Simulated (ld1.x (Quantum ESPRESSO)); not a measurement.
**Pseudopotential generation for Cd: RRKJ, PBEsol, scalar-relativistic.**

ld1.x (Quantum ESPRESSO) 7.5 was run on this input:

```
&input
   title='Cd', zed=48., rel=1, dft='PBESOL', iswitch=3,
   config='[Kr] 4d10 5s1.5 5p0.5',
   nld=3, rlderiv=1.80, eminld=-10.0, emaxld=5.0, deld=0.04
 /
 &inputp
   pseudotype=2, tm=.false., rho0=0.005, lloc=-2, rcloc=1.05,
   nlcc=.true.,
   file_pseudopw='Cd.UPF', file_wfcaegen='ae.wfc', file_wfcncgen='nc.wfc', file_beta='beta', file_chi='chi'
 /
3
4S  1  0   2.00   0.00  1.40  1.40  0.0
4P  2  1   6.00   0.00  1.65  1.65  0.0
4D  3  2  10.00   0.00  1.65  1.65  0.0
 &test
   configts(1)='4s2 4p6 4d10 5s1.5 5p0.5'
 /
```

Command:

```bash
ld1.x < Cd.in > Cd.out
```

Output (shortened: banner, matrices, multipoles, cross overlaps and the repeated all-electron block are left out):

```
Program LD1 v.7.5
     --------------------------- All-electron run ----------------------------

     Cd
     scalar relativistic calculation

     atomic number is 48.00
     dft =PBESOL   lsd =0 sic =0 latt =0  beta=0.20 tr2=1.0E-14
     Exchange-correlation= PBESOL
                           (   1   4  10   8   0   0   0)
     mesh =1239 r(mesh) =  99.86297 a.u. xmin = -7.00 dx = 0.01250
     1 Ry =  13.60569312 eV, c = 137.03599908

     n l     nl                  e(Ry)          e(Ha)          e(eV)
     1 0     1S 1( 2.00)     -1948.6177      -974.3088    -26512.2943
     2 0     2S 1( 2.00)      -289.3762      -144.6881     -3937.1641
     2 1     2P 1( 6.00)      -259.7082      -129.8541     -3533.5096
     3 0     3S 1( 2.00)       -53.9766       -26.9883      -734.3892
     3 1     3P 1( 6.00)       -44.2461       -22.1231      -601.9995
     4 0     4S 1( 2.00)        -7.8531        -3.9265      -106.8463
     4 1     4P 1( 6.00)        -4.9932        -2.4966       -67.9353
     3 2     3D 1(10.00)       -29.0068       -14.5034      -394.6576
     4 2     4D 1(10.00)        -0.9366        -0.4683       -12.7432
     5 0     5S 1( 1.50)        -0.4689        -0.2344        -6.3795
     5 1     5P 1( 0.50)        -0.1209        -0.0605        -1.6452

     final scf error:  9.2E-15 reached in  26 iterations

     Etot =  -11183.933985 Ry,   -5591.966992 Ha, -152165.173702 eV

     Ekin =   11636.993497 Ry,    5818.496749 Ha,  158329.362398 eV
     Encl =  -27043.432848 Ry,  -13521.716424 Ha, -367944.648316 eV
     Eh   =    4525.763665 Ry,    2262.881833 Ha,   61576.151578 eV
     Exc  =    -303.258300 Ry,    -151.629150 Ha,   -4126.039362 eV

     normalization and overlap integrals

     s(1S/1S) =  1.000000  <r> =   0.0304  <r2> =    0.0013  r(max) =   0.0196
     s(2S/2S) =  1.000000  <r> =   0.1317  <r2> =    0.0204  r(max) =   0.1112
     s(2P/2P) =  1.000000  <r> =   0.1149  <r2> =    0.0161  r(max) =   0.0888
     s(3S/3S) =  1.000000  <r> =   0.3586  <r2> =    0.1470  r(max) =   0.3259
     s(3P/3P) =  1.000000  <r> =   0.3573  <r2> =    0.1482  r(max) =   0.3178
     s(4S/4S) =  1.000000  <r> =   0.8790  <r2> =    0.8757  r(max) =   0.7916
     s(4P/4P) =  1.000000  <r> =   0.9602  <r2> =    1.0570  r(max) =   0.8427
     s(3D/3D) =  1.000000  <r> =   0.3348  <r2> =    0.1334  r(max) =   0.2668
     s(4D/4D) =  1.000000  <r> =   1.2857  <r2> =    2.0164  r(max) =   0.9790
     s(5S/5S) =  1.000000  <r> =   2.8378  <r2> =    9.3138  r(max) =   2.3194
     s(5P/5P) =  1.000000  <r> =   4.3237  <r2> =   22.5409  r(max) =   3.2101

     ------------------------ End of All-electron run ------------------------

     --------------------- Generating NC pseudopotential ---------------------

      Generating local potential from pseudized AE potential:
      Matching radius rcloc =   1.0500
      Enforcing V''(0)=0 (lloc=-2)

      Local pseudo, rcloc= 1.055 Estimated cut-off energy=    28.41 Ry

      Computing core charge for nlcc:

       r > 0.57 : true rho core
       r < 0.57 : rho core = a sin(br)/r    a=  48.90  b=   4.72

      Integrated core pseudo-charge :   9.51

      Wfc   4S  rcut= 1.389  Estimated cut-off energy=       28.39 Ry
      Using 4 Bessel functions for this wfc, rho(0) = 0.005
      This function has    0 nodes for 0 < r <    1.389

      Wfc   4P  rcut= 1.655  Estimated cut-off energy=       67.81 Ry
      This function has    0 nodes for 0 < r <    1.655

      Wfc   4D  rcut= 1.655  Estimated cut-off energy=       85.98 Ry
      This function has    0 nodes for 0 < r <    1.655

     ------------------- End of pseudopotential generation -------------------

     Computing logarithmic derivative in   1.79511
     Computing logarithmic derivative in   1.79511
     Computing the partial wave expansion
     R is outside the sphere for l=    0 j= 0.00
     R is outside the sphere for l=    1 j= 0.00
     R is outside the sphere for l=    2 j= 0.00

     ---------------------- Testing the pseudopotential ----------------------

     Cd
     scalar relativistic calculation

     atomic number is 48.00   valence charge is 20.00
     dft =PBESOL   lsd =0 sic =0 latt =0  beta=0.20 tr2=1.0E-14
     mesh =1239 r(mesh) =  99.86297 xmin = -7.00 dx = 0.01250

     n l     nl             e AE (Ry)        e PS (Ry)    De AE-PS (Ry)
     1 0     4S   1( 2.00)       -7.85306       -7.85305       -0.00001
     2 1     4P   1( 6.00)       -4.99315       -4.99315       -0.00000
     3 2     4D   1(10.00)       -0.93661       -0.93661        0.00000
     2 0     5S   1( 1.50)       -0.46888       -0.47093        0.00205
     3 1     5P   1( 0.50)       -0.12092       -0.12450        0.00358

     eps = 9.0E-15  iter = 18

     Etot =  -11183.933985 Ry,   -5591.966992 Ha, -152165.173702 eV
     Etotps =  -358.459435 Ry,    -179.229717 Ha,   -4877.089069 eV

     Ekin =     120.638682 Ry,      60.319341 Ha,    1641.372887 eV
     Encl =    -718.263123 Ry,    -359.131561 Ha,   -9772.467631 eV
     Ehrt =     286.851057 Ry,     143.425529 Ha,    3902.807455 eV
     Ecxc =     -58.084328 Ry,     -29.042164 Ha,    -790.277546 eV
     (Ecc =     -23.881049 Ry,     -11.940525 Ha,    -324.918225 eV)
     Epseu=      10.398277 Ry,       5.199138 Ha,     141.475766 eV

     ---------------------- End of pseudopotential test ----------------------
```

ld1.x takes every shell without a wave as core, so the model core holds the 5p, 5s electrons as well and exchange and correlation see them twice. This cancels in the reference configuration, but the file is broken for other ones, and its errors say nothing about a proper core correction.

Generation and configuration tests took about 1.4 s on one core of a shared server CPU.
